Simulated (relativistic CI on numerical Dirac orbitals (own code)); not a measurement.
**Slater and spin-orbit integrals, Bk19+**

Method of calculation: Dirac-Coulomb-Breit CI, orbitals from a KLI potential per configuration, a model potential for QED, unscaled Slater integrals (own radial code, finite nucleus).

Slater integrals F^k, G^k are unscaled and averaged over j, outside the closed core [Kr] 4d10 4f14; ζ comes from projecting the Hamiltonian with its Breit term on Σ l·s of the shell.

- 5s²5p⁶5d⁹5f: ζ(5d) = 42780, F^2(5d,5f) = 128370, F^4(5d,5f) = 86846, G^1(5d,5f) = 158720, G^3(5d,5f) = 100980, G^5(5d,5f) = 73334, ζ(5f) = 5707.4 cm⁻¹; <r>(5d) = 0.7352, <r^2>(5d) = 0.6078, <r>(5f) = 0.8474, <r^2>(5f) = 0.8145 (bohr units).
- 5s²5p⁶5d⁹6s: ζ(5d) = 43076, G^2(5d,6s) = 35969 cm⁻¹; <r>(5d) = 0.7335, <r^2>(5d) = 0.6052, <r>(6s) = 1.086, <r^2>(6s) = 1.308 (bohr units).
- 5s²5p⁶5d⁹5g: ζ(5d) = 43080, F^2(5d,5g) = 104340, F^4(5d,5g) = 66965, G^2(5d,5g) = 88145, G^4(5d,5g) = 61278, G^6(5d,5g) = 46089, ζ(5g) = -113.19 cm⁻¹; <r>(5d) = 0.7337, <r^2>(5d) = 0.6055, <r>(5g) = 1.073, <r^2>(5g) = 1.306 (bohr units).

In this model ζ of a weakly bound d, f or g electron outside closed shells comes out too small, for d by up to a factor of two or three and at times with the wrong sign; that of an outer p electron is too small as well.

Averages of the first 9 configurations, taken without configuration mixing, which lowers the lowest level and can move excited configurations by several eV; other configurations of the list can lie among them:

| Configuration | Parity | States | Average energy above the lowest level (eV) |
| --- | --- | --- | --- |
| 5s²5p⁶5d¹⁰ | even | 1 | 0.0 |
| 5s²5p⁶5d⁹5f | odd | 140 | 139.4 |
| 5s²5p⁶5d⁹6s | even | 20 | 118.5 |
| 5s²5p⁶5d⁹5g | even | 180 | 262.1 |
| 5s²5p⁶5d⁹6p | odd | 60 | 167.6 |
| 5s²5p⁵5d¹⁰5f | even | 84 | 297.1 |
| 5s²5p⁶5d⁹6d | even | 100 | 225.8 |
| 5s²5p⁵5d¹⁰5g | odd | 108 | 420.4 |
| 5s5p⁶5d¹⁰5f | odd | 28 | 430.9 |

Time and hardware: the calculation behind this took 0.77 s of wall time on one thread of Arm Neoverse V2. The host was shared with other jobs, which can slow a run.
